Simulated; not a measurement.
All-electron atom: the nitrogen ion N4+ in [He] 2s1.

Calculated with a radial shooting solver on a logarithmic mesh with Libxc functionals: scalar-relativistic Kohn-Sham, PBE, spin-polarised, spherical densities, point nucleus; open shells are filled with parallel spins first.

Energy parts (eV):
total: -1315.723
kinetic: 1315.786
electron-nucleus: -2806.555
Hartree: 302.001
exchange-correlation: -126.954

Orbitals (lengths in bohr, moments of r in powers of bohr):
orbital  occ.  eigenvalue (eV)    <r^4>     <r>  <1/r>    <r^2>
1s up       1        -480.3265  0.01292  0.2283  6.670  0.07036
1s down     1        -478.9325  0.01282  0.2282  6.668  0.07024
2s up       1         -89.6009    2.756   1.047  1.396    1.281
2p up       0         -79.3655    2.351  0.9584  1.320    1.110

The highest occupied level is 2s up at -89.601 eV. For comparison, the ionisation energy in NIST's Atomic Spectra Database is 97.890 eV (measured). In exact Kohn-Sham theory the highest level is minus the ionisation energy, but local and semilocal functionals leave it too shallow, through self-interaction and a potential that decays too fast; potentials with the right tail come closer. Spin moment in Bohr magnetons: 1. The density falls to 0.001 e/bohr^3 at r = 2.14 bohr.

Time and hardware: the run behind this took 0.09 s of wall time on one thread (processor not recorded).
